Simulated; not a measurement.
`[NH2][Sn]([NH2])([Cl])[Cl]` + H–F → `[NH2][Sn]([F])([Cl])[Cl]` + NH₃ at 400 K and 1 bar (ligand exchange at the Sn–N bond).

Computed with an electronic-structure code on PBE0-D4/def2-TZVP structures; ΔE is electronic, products minus reactants. CBS: MP2 limit from def2 TZ/QZ plus the TZ coupled-cluster correction, frozen cores. This one scheme is used for every species. def2 core potentials past Kr. For Sn outer-core shells are correlated without core-valence functions, which leaves a few kJ/mol of doubt a bond. Each species was taken in one conformer, which may not be the lowest.

| species | CCSD(T)/CBS energy (Eh) | H − E (kJ/mol) | S (J/(mol·K)) |
| --- | --- | --- | --- |
| `[NH2][Sn]([NH2])([Cl])[Cl]` | -1245.51931 | 179.3 | 428.6 |
| H–F | -100.39570 | 36.5 | 182.2 |
| `[NH2][Sn]([F])([Cl])[Cl]` | -1289.42050 | 113.4 | 424.6 |
| NH₃ | -56.50880 | 104.2 | 203.1 |

H − E and S are ideal-gas, rigid-rotor, harmonic terms from PBE0-D4/def2-TZVP, for one conformer and one mirror image of each species. 1 Eh = 2625.50 kJ/mol, R = 8.31446 J/(mol·K).

Task: By hand: ΔE, ΔH, ΔS and ΔG.

Result: ΔE = (-1289.42050) + (-56.50880) − (-1245.51931) − (-100.39570) = -0.01429 Eh = -37.5 kJ/mol. Δ(H − E) = 113.4 + 104.2 − 179.3 − 36.5 = 1.8, so ΔH = -35.7 kJ/mol. ΔS = 424.6 + 203.1 − 428.6 − 182.2 = 16.9 J/(mol·K). ΔG = -35.7 − 400 × (16.9)/1000 = -42.5 kJ/mol.

Task: By hand: the equilibrium constant, and the temperature at which ΔG would vanish if ΔH and ΔS stayed fixed.

Result: log₁₀ K = −ΔG/(RT ln 10) = 5.5. ΔH and −TΔS have one sign here, so there is no such temperature.

ΔH outweighs TΔS. A doubt of 5 kJ/mol in ΔE shifts log₁₀ K by 0.7 here. Other conformers and mirror images would add mixing entropy, several J/(mol·K) or more a flexible species. Modes under 60 cm⁻¹, often nearly free rotors, make the harmonic entropy too high. These are equilibria of isolated gas molecules and say nothing of rates. Largest T1 diagnostic: 0.012 (customary marks: 0.02 for closed shells, 0.045 for open ones).

Wall times of runs on species here (2 to 9 atoms): PBE0-D4/def2-TZVP relaxation (4 runs), 0.76 s to 2.3 min each; PBE0-D4/def2-TZVP vibrational analysis (4 runs), 1.2 s to 8.9 min each. They ran on 2 to 4 threads of various AMD EPYC and Arm Neoverse processors (where recorded). Some hosts were shared, and the program was a development build.
